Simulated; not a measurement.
`F[SiH](S)[GaH2]` + NH₃ → `N[SiH](S)[GaH2]` + H–F at 298.15 K and 1 bar (ligand exchange at the Si–F bond).

Program: an electronic-structure code. Geometries: PBE0-D4/def2-TZVP. ΔE: electronic, gas phase. CCSD(T)/CBS adds triple-zeta CCSD(T) − MP2 to the extrapolated MP2 energy (def2 sets, frozen cores). This one scheme is used for every species. For Ga outer-core shells are correlated without core-valence functions, which leaves a few kJ/mol of doubt a bond. Scalar relativity is left out up to krypton. Each species was taken in one conformer, which may not be the lowest. Close contacts that the SMILES don't draw, and that count in the energies: Ga···S 2.70 Å in `N[SiH](S)[GaH2]`.

```tsv
species	CCSD(T)/CBS energy (Eh)	H − E (kJ/mol)	S (J/(mol·K))
`F[SiH](S)[GaH2]`	-2713.06708	114.4	367.2
NH₃	-56.50880	100.5	192.4
`N[SiH](S)[GaH2]`	-2669.15161	178.5	369.1
H–F	-100.39570	33.5	173.6
```

H − E and S are ideal-gas, rigid-rotor, harmonic terms from PBE0-D4/def2-TZVP, for one conformer and one mirror image of each species. 1 Eh = 2625.50 kJ/mol, R = 8.31446 J/(mol·K).

Problem. By hand: ΔE, ΔH, ΔS and ΔG.

Solution. ΔE = (-2669.15161) + (-100.39570) − (-2713.06708) − (-56.50880) = 0.02857 Eh = 75.0 kJ/mol. Δ(H − E) = 178.5 + 33.5 − 114.4 − 100.5 = -2.9, so ΔH = 72.1 kJ/mol. ΔS = 369.1 + 173.6 − 367.2 − 192.4 = -16.9 J/(mol·K). ΔG = 72.1 − 298.15 × (-16.9)/1000 = 77.1 kJ/mol.

Problem. By hand: the equilibrium constant, and the temperature at which ΔG would vanish if ΔH and ΔS stayed fixed.

Solution. log₁₀ K = −ΔG/(RT ln 10) = -13.5. ΔH and −TΔS have one sign here, so there is no such temperature.

ΔH outweighs TΔS. A doubt of 5 kJ/mol in ΔE shifts log₁₀ K by 0.9 here. Other conformers and mirror images would add mixing entropy, several J/(mol·K) or more a flexible species. These are equilibria of isolated gas molecules and say nothing of rates. Largest T1 diagnostic: 0.013 (customary marks: 0.02 for closed shells, 0.045 for open ones).

Wall times of runs on species here (2 to 10 atoms): PBE0-D4/def2-TZVP relaxation (4 runs), 0.76 s to 2 min each on 2 to 4 threads, plus one NVIDIA H100 GPU for one of the runs; PBE0-D4/def2-TZVP vibrational analysis (4 runs), 1.2 s to 2.3 min each on 2 to 4 threads, plus one NVIDIA H100 GPU for one of the runs. They ran on AMD EPYC 7R13 or Intel Xeon Platinum 8488C (where recorded). Some hosts and some GPUs were shared with other jobs. The program was a development build.
